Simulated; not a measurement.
`[OH][Al]([OH])[OH]`. The species carries charge 0 and has multiplicity 1.

```xyz
7

O     0.823    1.423    0.388
Al    0.000    0.000    0.000
O     0.567   -1.485    0.570
O    -1.390    0.062   -0.957
H     1.612    1.428    0.926
H     0.129   -2.311    0.372
H    -1.741    0.883   -1.299
```

List the harmonic frequencies (cm⁻¹, unscaled) at PBE0-D4/def2-TZVP. (Estimate.)

Computed: 223, 223, 283, 325, 354, 354, 639, 654, 654, 714, 946, 946, 3965, 3965, 3966.

Is this a minimum?

Yes, all 15 modes are real.

Give the ideal-gas thermochemistry at 298.15 K and 1 bar (rigid rotor, harmonic oscillator; point group C3h, symmetry number 3).

Zero-point energy 108.9 kJ/mol; H(298) − E = 127.2 kJ/mol; entropy 304.0 J/(mol·K), of which translation 163.2, rotation 96.4, vibration 44.4; G(298) − E = 36.6 kJ/mol.

And at 400, 500, 600, 800 and 1000 K?


| T (K) | H − E (kJ/mol) | S (J/mol/K) | G − E (kJ/mol) |
| --- | --- | --- | --- |
| 400 | 137.5 | 333.6 | 4.1 |
| 500 | 148.6 | 358.2 | -30.5 |
| 600 | 160.3 | 379.5 | -67.5 |
| 800 | 184.8 | 414.8 | -147.0 |
| 1000 | 210.4 | 443.3 | -232.9 |

Rotational constants (cm⁻¹)?

0.2196, 0.2196, 0.1098.

Wall times of runs on this molecule (7 atoms): PBE0-D4/def2-TZVP relaxation, 7.5 s; PBE0-D4/def2-TZVP vibrational analysis, 31 s. They ran on 4 threads of Intel Xeon Platinum 8375C. The hosts were shared with other jobs. The program was a development build.
